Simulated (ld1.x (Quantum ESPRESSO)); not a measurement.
Ni: TM pseudisation with PBEsol, scalar-relativistic reference atom.

The input file (ld1.x (Quantum ESPRESSO) 7.5):

```
&input
   title='Ni', zed=28., rel=1, dft='PBESOL', iswitch=3,
   config='[Ar] 3d8 4s1 4p1',
   nld=3, rlderiv=1.85, eminld=-10.0, emaxld=5.0, deld=0.04
 /
 &inputp
   pseudotype=2, tm=.true., lloc=0,
   nlcc=.false.,
   file_pseudopw='Ni.UPF', file_wfcaegen='ae.wfc', file_wfcncgen='nc.wfc', file_beta='beta', file_chi='chi'
 /
3
3P  2  1   6.00   0.00  0.80  0.80  0.0
3D  3  2   8.00   0.00  1.70  1.70  0.0
3S  1  0   2.00   0.00  0.80  0.80  0.0
 &test
   configts(1)='3s2 3p6 3d8 4s1 4p1'
 /
```

Command:

```bash
ld1.x < Ni.in > Ni.out
```

Resulting log (shortened: banner, matrices, multipoles, cross overlaps and the repeated all-electron block are left out):

```
Program LD1 v.7.5
     --------------------------- All-electron run ----------------------------

     Ni
     scalar relativistic calculation

     atomic number is 28.00
     dft =PBESOL   lsd =0 sic =0 latt =0  beta=0.20 tr2=1.0E-14
     Exchange-correlation= PBESOL
                           (   1   4  10   8   0   0   0)
     mesh =1195 r(mesh) =  98.77016 a.u. xmin = -7.00 dx = 0.01250
     1 Ry =  13.60569312 eV, c = 137.03599908

     n l     nl                  e(Ry)          e(Ha)          e(eV)
     1 0     1S 1( 2.00)      -603.1535      -301.5767     -8206.3214
     2 0     2S 1( 2.00)       -72.2293       -36.1146      -982.7296
     2 1     2P 1( 6.00)       -62.1831       -31.0916      -846.0444
     3 0     3S 1( 2.00)        -8.2872        -4.1436      -112.7531
     3 1     3P 1( 6.00)        -5.3827        -2.6914       -73.2359
     3 2     3D 1( 8.00)        -0.7957        -0.3979       -10.8262
     4 0     4S 1( 1.00)        -0.5067        -0.2533        -6.8934
     4 1     4P 1( 1.00)        -0.1552        -0.0776        -2.1111

     final scf error:  4.3E-16 reached in  34 iterations

     Etot =   -3038.132919 Ry,   -1519.066460 Ha,  -41335.904168 eV

     Ekin =    3079.992621 Ry,    1539.996311 Ha,   41905.434428 eV
     Encl =   -7291.186247 Ry,   -3645.593124 Ha,  -99201.642581 eV
     Eh   =    1296.741340 Ry,     648.370670 Ha,   17643.064736 eV
     Exc  =    -123.680634 Ry,     -61.840317 Ha,   -1682.760751 eV

     normalization and overlap integrals

     s(1S/1S) =  1.000000  <r> =   0.0541  <r2> =    0.0039  r(max) =   0.0353
     s(2S/2S) =  1.000000  <r> =   0.2451  <r2> =    0.0709  r(max) =   0.2055
     s(2P/2P) =  1.000000  <r> =   0.2154  <r2> =    0.0570  r(max) =   0.1641
     s(3S/3S) =  1.000000  <r> =   0.7408  <r2> =    0.6342  r(max) =   0.6410
     s(3P/3P) =  1.000000  <r> =   0.7791  <r2> =    0.7172  r(max) =   0.6491
     s(3D/3D) =  1.000000  <r> =   1.0004  <r2> =    1.3469  r(max) =   0.6331
     s(4S/4S) =  1.000000  <r> =   2.7181  <r2> =    8.6086  r(max) =   2.1821
     s(4P/4P) =  1.000000  <r> =   3.9739  <r2> =   18.9917  r(max) =   3.0201

     ------------------------ End of All-electron run ------------------------

     --------------------- Generating NC pseudopotential ---------------------

      Generating local pot.: lloc=0, matching radius rcloc =   0.8000

      Wfc   3P  rcut= 0.793  Using Troullier-Martins method

      Wfc   3D  rcut= 1.721  Using Troullier-Martins method

     ------------------- End of pseudopotential generation -------------------

     Computing logarithmic derivative in   1.84331
     Computing logarithmic derivative in   1.84331
     Computing the partial wave expansion
       no projector for channel:   0
     R is outside the sphere for l=    1 j= 0.00
     R is outside the sphere for l=    2 j= 0.00

     ---------------------- Testing the pseudopotential ----------------------

     Ni
     scalar relativistic calculation

     atomic number is 28.00   valence charge is 18.00
     dft =PBESOL   lsd =0 sic =0 latt =0  beta=0.20 tr2=1.0E-14
     mesh =1195 r(mesh) =  98.77016 xmin = -7.00 dx = 0.01250

     n l     nl             e AE (Ry)        e PS (Ry)    De AE-PS (Ry)
     1 0     3S   1( 2.00)       -8.28720       -8.28742        0.00022
     2 1     3P   1( 6.00)       -5.38274       -5.38291        0.00017
     3 2     3D   1( 8.00)       -0.79571       -0.79571        0.00000
     2 0     4S   1( 1.00)       -0.50666       -0.51288        0.00622  !
     3 1     4P   1( 1.00)       -0.15516       -0.15583        0.00066

     eps = 9.0E-15  iter = 46

     Etot =   -3038.132919 Ry,   -1519.066460 Ha,  -41335.904168 eV
     Etotps =  -327.569421 Ry,    -163.784710 Ha,   -4456.809012 eV

     Ekin =     162.840127 Ry,      81.420063 Ha,    2215.552793 eV
     Encl =    -697.210795 Ry,    -348.605398 Ha,   -9486.036120 eV
     Ehrt =     281.426248 Ry,     140.713124 Ha,    3828.999164 eV
     Ecxc =     -31.509844 Ry,     -15.754922 Ha,    -428.713264 eV
     Epseu=     -43.115156 Ry,     -21.557578 Ha,    -586.611585 eV

     ---------------------- End of pseudopotential test ----------------------
```

Generation and configuration tests took about 3.7 s on one core of a shared server CPU.

Transferability test of the new file with ld1.x, input:

```
&input
   title='Ni', zed=28., rel=1, dft='PBESOL', iswitch=2,
   config='[Ar] 3d8 4s1 4p1'
 /
 &test
   file_pseudo='Ni.UPF', nconf=8,
   configts(1)='3s2 3p6 3d8 4s1 4p1',
   configts(2)='3s2 3p6 3d8 4s2 4p0',
   configts(3)='3s2 3p6 3d8 4s1 4p0',
   configts(4)='3s2 3p6 3d8 4s0 4p0',
   configts(5)='3s2 3p6 3d9 4s0 4p0',
   configts(6)='3s2 3p6 3d8 4s0 4p1',
   configts(7)='3s2 3p6 3d9 4s1 4p0',
   configts(8)='3s2 3p6 3d8 4s1.5 4p0'
 /
```

```bash
ld1.x < Ni.test.in > Ni.test.out
```

Pseudopotential blocks of its output, shortened (energy terms left out; the distinct warnings before each block abridged to one line each):

```
     ---------------------- Testing the pseudopotential ----------------------

     n l     nl             e AE (Ry)        e PS (Ry)    De AE-PS (Ry)
     1 0     3S   1( 2.00)       -8.28720       -8.28742        0.00022
     2 1     3P   1( 6.00)       -5.38274       -5.38291        0.00017
     3 2     3D   1( 8.00)       -0.79571       -0.79571        0.00000
     2 0     4S   1( 1.00)       -0.50666       -0.51288        0.00622  !
     3 1     4P   1( 1.00)       -0.15516       -0.15583        0.00066

     eps = 5.9E-15  iter = 90

     Etot =   -3038.132919 Ry,   -1519.066460 Ha,  -41335.904168 eV
     Etotps =  -327.569421 Ry,    -163.784710 Ha,   -4456.809013 eV

     ---------------------- End of pseudopotential test ----------------------

          Warning: convergence not achieved
     ---------------------- Testing the pseudopotential ----------------------

     n l     nl             e AE (Ry)        e PS (Ry)    De AE-PS (Ry)
     1 0     3S   1( 2.00)       -8.14198       -8.13941       -0.00257
     2 1     3P   1( 6.00)       -5.23711       -5.23461       -0.00250
     3 2     3D   1( 8.00)       -0.65417       -0.65076       -0.00341
     2 0     4S   1( 2.00)       -0.41616       -0.42091        0.00475
     3 1     4P   1( 0.00)       -0.08762       -0.08744       -0.00018

     eps = 7.1E-13  iter =201

     Etot =   -3038.473244 Ry,   -1519.236622 Ha,  -41340.534517 eV
     Etotps =  -327.915030 Ry,    -163.957515 Ha,   -4461.511273 eV
     dEtot_ae =      -0.340324 Ry
     dEtot_ps =      -0.345610 Ry,   Delta E=       0.005285 Ry

     ---------------------- End of pseudopotential test ----------------------

          Warning: convergence not achieved
     ---------------------- Testing the pseudopotential ----------------------

     n l     nl             e AE (Ry)        e PS (Ry)    De AE-PS (Ry)
     1 0     3S   1( 2.00)       -8.81180       -8.81338        0.00158
     2 1     3P   1( 6.00)       -5.90798       -5.90939        0.00142
     3 2     3D   1( 8.00)       -1.31961       -1.32136        0.00174
     2 0     4S   1( 1.00)       -0.96845       -0.97637        0.00792  !
     3 1     4P   1( 0.00)       -0.55314       -0.55461        0.00147

     eps = 3.8E-14  iter =201

     Etot =   -3037.787020 Ry,   -1518.893510 Ha,  -41331.197968 eV
     Etotps =  -327.222413 Ry,    -163.611207 Ha,   -4452.087737 eV
     dEtot_ae =       0.345899 Ry
     dEtot_ps =       0.347007 Ry,   Delta E=      -0.001108 Ry

     ---------------------- End of pseudopotential test ----------------------

          ---------------------- Testing the pseudopotential ----------------------

     n l     nl             e AE (Ry)        e PS (Ry)    De AE-PS (Ry)
     1 0     3S   1( 2.00)       -9.58546       -9.59339        0.00793  !
     2 1     3P   1( 6.00)       -6.68239       -6.68973        0.00734  !
     3 2     3D   1( 8.00)       -2.08291       -2.09191        0.00900  !
     2 0     4S   1( 0.00)       -1.57641       -1.58802        0.01161  !
     3 1     4P   1( 0.00)       -1.08772       -1.09134        0.00362

     eps = 5.9E-15  iter =140

     Etot =   -3036.518386 Ry,   -1518.259193 Ha,  -41313.937317 eV
     Etotps =  -325.943963 Ry,    -162.971982 Ha,   -4434.693541 eV
     dEtot_ae =       1.614534 Ry
     dEtot_ps =       1.625457 Ry,   Delta E=      -0.010923 Ry

     ---------------------- End of pseudopotential test ----------------------

          Warning: convergence not achieved
     ---------------------- Testing the pseudopotential ----------------------

     n l     nl             e AE (Ry)        e PS (Ry)    De AE-PS (Ry)
     1 0     3S   1( 2.00)       -8.37906       -8.37544       -0.00362
     2 1     3P   1( 6.00)       -5.48645       -5.48219       -0.00426
     3 2     3D   1( 9.00)       -0.95142       -0.95567        0.00425
     2 0     4S   1( 0.00)       -0.83906       -0.84398        0.00492
     3 1     4P   1( 0.00)       -0.46406       -0.46475        0.00069

     eps = 4.1E-13  iter =201

     Etot =   -3038.012846 Ry,   -1519.006423 Ha,  -41334.270486 eV
     Etotps =  -327.445585 Ry,    -163.722793 Ha,   -4455.124150 eV
     dEtot_ae =       0.120073 Ry
     dEtot_ps =       0.123835 Ry,   Delta E=      -0.003762 Ry

     ---------------------- End of pseudopotential test ----------------------

          ---------------------- Testing the pseudopotential ----------------------

     n l     nl             e AE (Ry)        e PS (Ry)    De AE-PS (Ry)
     1 0     3S   1( 2.00)       -8.93360       -8.93858        0.00499
     2 1     3P   1( 6.00)       -6.02985       -6.03455        0.00471
     3 2     3D   1( 8.00)       -1.43640       -1.44200        0.00560  !
     2 0     4S   1( 0.00)       -1.04082       -1.05013        0.00932  !
     3 1     4P   1( 1.00)       -0.61650       -0.61897        0.00247

     eps = 8.8E-15  iter = 49

     Etot =   -3037.367138 Ry,   -1518.683569 Ha,  -41325.485179 eV
     Etotps =  -326.795851 Ry,    -163.397925 Ha,   -4446.284061 eV
     dEtot_ae =       0.765782 Ry
     dEtot_ps =       0.773570 Ry,   Delta E=      -0.007788 Ry

     ---------------------- End of pseudopotential test ----------------------

          ---------------------- Testing the pseudopotential ----------------------

     n l     nl             e AE (Ry)        e PS (Ry)    De AE-PS (Ry)
     1 0     3S   1( 2.00)       -7.77052       -7.76550       -0.00502  !
     2 1     3P   1( 6.00)       -4.87533       -4.86994       -0.00539  !
     3 2     3D   1( 9.00)       -0.34286       -0.34350        0.00064
     2 0     4S   1( 1.00)       -0.33024       -0.33367        0.00342
     3 1     4P   1( 0.00)       -0.05116       -0.05129        0.00013

     eps = 9.8E-15  iter = 57

     Etot =   -3038.591457 Ry,   -1519.295729 Ha,  -41342.142892 eV
     Etotps =  -328.028480 Ry,    -164.014240 Ha,   -4463.054838 eV
     dEtot_ae =      -0.458538 Ry
     dEtot_ps =      -0.459060 Ry,   Delta E=       0.000522 Ry

     ---------------------- End of pseudopotential test ----------------------

          ---------------------- Testing the pseudopotential ----------------------

     n l     nl             e AE (Ry)        e PS (Ry)    De AE-PS (Ry)
     1 0     3S   1( 2.00)       -8.46208       -8.46141       -0.00068
     2 1     3P   1( 6.00)       -5.55774       -5.55703       -0.00070
     3 2     3D   1( 8.00)       -0.97270       -0.97169       -0.00102
     2 0     4S   1( 1.50)       -0.68330       -0.68962        0.00632  !
     3 1     4P   1( 0.00)       -0.30815       -0.30874        0.00060

     eps = 8.5E-15  iter =159

     Etot =   -3038.199279 Ry,   -1519.099640 Ha,  -41336.807037 eV
     Etotps =  -327.638270 Ry,    -163.819135 Ha,   -4457.745753 eV
     dEtot_ae =      -0.066360 Ry
     dEtot_ps =      -0.068849 Ry,   Delta E=       0.002490 Ry

     ---------------------- End of pseudopotential test ----------------------
```
